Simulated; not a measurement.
HCl₄Si₂, charge +1, singlet, geometry from GFN2-xTB (a state made from the parent by changing its charge), with bond 7-2 at 1.8 times its length; PBE0/STO-3G run with an electronic-structure code.

Input for the program:
Input:
```yaml
crystal:
  periodic: [false, false, false]
  atoms:
    - {symbol: Cl, position_ang: [2.91864049, -1.07438102, -0.35666217]}
    - {symbol: Si, position_ang: [1.63398962, 0.38433247, -0.41856512]}
    - {symbol: Si, position_ang: [-0.72661439, 0.20053712, 0.10363308]}
    - {symbol: Cl, position_ang: [-0.83600653, -0.38331981, 2.01377507]}
    - {symbol: Cl, position_ang: [-1.48067734, -1.15103895, -1.16368360]}
    - {symbol: Cl, position_ang: [-1.47930803, 2.02886454, -0.18581842]}
    - {symbol: H, position_ang: [2.67390553, 2.69800286, -1.14175395]}
basis:
  gaussian:
    orbitals: STO-3G
hamiltonian:
  xc: pbe0
total_charge: 1
```

**Question.** Write the output that the program gives for this input, abridged.

**Answer.** 
```
Functional definition: PBE0
591 factors; integrals over basis functions are off by at most 2.8e-5 eV
mean field evaluation 1: about -65097.3484 eV, gradient 4.3e1 eV
mean field evaluation 2: about -65079.7150 eV, gradient 8.0e1 eV
mean field evaluation 4: about -65105.7578 eV, gradient 7.5e0 eV
mean field evaluation 8: about -65106.1714 eV, gradient 1.9e-1 eV
mean field -65106.17165250 eV, -2392.6076776810 hartree, gradient 2.8e-5 eV, S^2 0.000000; 0 other end points of the search recorded, 0 dependent functions left out
reference -65106.17167172 eV, -2392.6076783877 hartree; 48, 48 occupied and 7, 7 virtual orbitals, 591 factors
Total energy: -65106.17167172 eV, -2392.6076783877 hartree
```
